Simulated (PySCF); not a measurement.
Isomers of C8H13OP, mass 156.070 u with the commonest isotopes. The calculation used PBE0/pcSseg-1 in PySCF (dipole) on a GFN2-xTB geometry, gas phase. One conformer each, none proved a minimum here; rigid rotors.

Question: Order these by out-of-plane moment Σ m c² = (Ia + Ib − Ic)/2, smallest first.
A. `[CH:1]#[C:2][CH2:3][P@:4](=[O:5])([CH:6]=[CH2:7])[CH2:8][CH2:9][CH3:10]` with C2–C3–P4–O5 -176°, C3–P4–C6–C7 125°, C3–P4–C8–C9 -69°, P4–C8–C9–C10 -173°
B. `[CH3:1]/[CH:2]=[CH:3]\[P:4]1[CH2:5][CH2:6][C:7](=[O:8])[CH2:9][CH2:10]1` with C2–C3–P4–C5 -85°, C3–P4–C5–C6 -160°, P4–C5–C6–C7 65°, C5–C6–C7–O8 117°, C6–C7–C9–C10 62°
C. `[CH:1]#[C:2][CH2:3][P@:4]([CH3:5])(=[O:6])[CH:7]1[CH2:8][CH2:9][CH2:10]1` with C2–C3–P4–C5 -57°, C3–P4–C7–C8 173°, P4–C7–C8–C9 -126°, C7–C8–C9–C10 11°, C8–C9–C10–C7 -11°, P4–C7–C10–C9 127°

Answer: B (49.28 u·Å²), A (99.14 u·Å²), C (102.17 u·Å²).

Question: Order these by radius of gyration √(Σ m r²/M), smallest first.
A. `[CH3:1]/[CH:2]=[CH:3]\[P:4]1[CH2:5][CH2:6][C:7](=[O:8])[CH2:9][CH2:10]1` with C2–C3–P4–C5 -85°, C3–P4–C5–C6 -160°, P4–C5–C6–C7 65°, C5–C6–C7–O8 117°, C6–C7–C9–C10 62°
B. `[CH:1]#[C:2][CH2:3][P@:4]([CH3:5])(=[O:6])[CH:7]1[CH2:8][CH2:9][CH2:10]1` with C2–C3–P4–C5 -57°, C3–P4–C7–C8 173°, P4–C7–C8–C9 -126°, C7–C8–C9–C10 11°, C8–C9–C10–C7 -11°, P4–C7–C10–C9 127°
C. `[CH:1]#[C:2][CH2:3][P@:4](=[O:5])([CH:6]=[CH2:7])[CH2:8][CH2:9][CH3:10]` with C2–C3–P4–O5 -176°, C3–P4–C6–C7 125°, C3–P4–C8–C9 -69°, P4–C8–C9–C10 -173°

Answer: B (2.245 Å), C (2.364 Å), A (2.445 Å).

Question: Order these by rotational constant A, largest first.
A. `[CH:1]#[C:2][CH2:3][P@:4](=[O:5])([CH:6]=[CH2:7])[CH2:8][CH2:9][CH3:10]` with C2–C3–P4–O5 -176°, C3–P4–C6–C7 125°, C3–P4–C8–C9 -69°, P4–C8–C9–C10 -173°
B. `[CH:1]#[C:2][CH2:3][P@:4]([CH3:5])(=[O:6])[CH:7]1[CH2:8][CH2:9][CH2:10]1` with C2–C3–P4–C5 -57°, C3–P4–C7–C8 173°, P4–C7–C8–C9 -126°, C7–C8–C9–C10 11°, C8–C9–C10–C7 -11°, P4–C7–C10–C9 127°
C. `[CH3:1]/[CH:2]=[CH:3]\[P:4]1[CH2:5][CH2:6][C:7](=[O:8])[CH2:9][CH2:10]1` with C2–C3–P4–C5 -85°, C3–P4–C5–C6 -160°, P4–C5–C6–C7 65°, C5–C6–C7–O8 117°, C6–C7–C9–C10 62°

Answer: C (2707 MHz), B (1576 MHz), A (1237 MHz).

| SMILES | point group | Ia (u·Å²) | Ib (u·Å²) | Ic (u·Å²) | κ | μa (D) | μb (D) | μc (D) |
| --- | --- | --- | --- | --- | --- | --- | --- | --- |
| C/C=C\P1CCC(=O)CC1 | C1 | 186.71 | 795.70 | 883.84 | -0.94 | 2.83 | 0.14 | 0.46 |
| C#CC[P@](=O)(C=C)CCC | C1 | 408.66 | 562.51 | 772.89 | -0.16 | 0.26 | 2.21 | 2.29 |
| C#CC[P@](C)(=O)C1CCC1 | C1 | 320.69 | 568.07 | 684.42 | -0.64 | 1.03 | 2.42 | 2.14 |

Run times: 3 timed runs behind this (PBE0/pcSseg-1 NMR shielding; inputs of 23 atoms) took 52 to 62 s of wall time each, on one thread of Arm Neoverse V1 (where recorded). Some hosts were shared, so the times are rough.
